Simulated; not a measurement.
Results of a calculation; reference values are marked as such.
Ionisation of the radium ion Ra2+, [Rn], to [Hg] 6p5 as the strength of local exchange is varied. Level of theory: scalar-relativistic Kohn-Sham, Slater X-alpha exchange (alpha = 2/3 is LDA exchange), no correlation, spin-polarised, spherical densities, finite nucleus; Fermi nuclear charge, rms radius 5.7211 fm (a radial shooting solver on a logarithmic mesh with Libxc functionals).

alpha,E(Ra2+) (hartree),exchange (hartree),IE (eV),-e of the level emptied (eV),<r> of it (bohr)
0.624,-24913.7539,-386.9790,31.719,26.822 (6p),2.084
0.667,-24940.6263,-414.0874,32.366,27.457 (6p),2.071
0.89,-25080.4484,-555.5841,35.824,30.862 (6p),2.003
0.948,-25116.9412,-592.6364,36.751,31.778 (6p),1.987
0.987,-25141.5088,-617.6090,37.381,32.401 (6p),1.976
0.989,-25142.7693,-618.8909,37.413,32.433 (6p),1.975
1.026,-25166.1001,-642.6282,38.016,33.030 (6p),1.965

NIST Atomic Spectra Database: 31 +/- 1.6 eV (theoretical). The central value is not met in this range of alpha. Open shells are spherical and high-spin; term and fine-structure splittings are not resolved. Spin-orbit splitting is averaged out at the scalar-relativistic level.

Beside tabulated values, note that scalar-relativistic runs lack spin-orbit coupling.

Run times: 14 timed runs behind this took 0.25 to 0.28 s of wall time each (median 0.27 s), on one thread (processor not recorded).
